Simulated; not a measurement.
Species: Ga III. Configuration: [Ne] 3s2 3p5.75 3d10 4s1 4p0.25 (fractional occupations, a model configuration).

All-electron calculation, scalar-relativistic Kohn-Sham, r2SCAN, spin-unpolarised, spherical densities, finite nucleus; meta-GGA in the generalised Kohn-Sham scheme; Fermi nuclear charge, rms radius 3.9973 fm. Program: a radial shooting solver on a logarithmic mesh with Libxc functionals.

Energy parts (Ry):
part                       energy
total                 -3884.56440
kinetic                3950.78360
electron-nucleus      -9313.49177
Hartree                1628.32835
exchange-correlation   -150.18458

Orbitals (lengths in bohr, moments of r in powers of bohr; <r^-3> diverges for s and p1/2):
[
 {"orbital": "1s", "occ.": "2", "eigenvalue (Ry)": "-755.9045", "<r^-3>": "-", "<1/r>": "31.30"},
 {"orbital": "2s", "occ.": "2", "eigenvalue (Ry)": "-95.37631", "<r^-3>": "-", "<1/r>": "6.863"},
 {"orbital": "2p", "occ.": "6", "eigenvalue (Ry)": "-83.11558", "<r^-3>": "891.5", "<1/r>": "6.716"},
 {"orbital": "3s", "occ.": "2", "eigenvalue (Ry)": "-12.94512", "<r^-3>": "-", "<1/r>": "2.189"},
 {"orbital": "3p", "occ.": "5.75", "eigenvalue (Ry)": "-9.19457", "<r^-3>": "117.8", "<1/r>": "2.033"},
 {"orbital": "3d", "occ.": "10", "eigenvalue (Ry)": "-3.12796", "<r^-3>": "11.99", "<1/r>": "1.677"},
 {"orbital": "4s", "occ.": "1", "eigenvalue (Ry)": "-1.97252", "<r^-3>": "-", "<1/r>": "0.6331"},
 {"orbital": "4p", "occ.": "0.25", "eigenvalue (Ry)": "-1.32627", "<r^-3>": "8.081", "<1/r>": "0.5212"}
]

The highest occupied level is 4p at -18.045 eV. Summed over all electrons, <r^2> = 18.90 bohr^2, which gives a Langevin (diamagnetic) susceptibility term of -15 x 10^-6 cm^3/mol. The electron density at the nucleus is 2.853e+04 e/bohr^3 (large components only).

The run behind this took 0.13 s of wall time on one thread (processor not recorded).
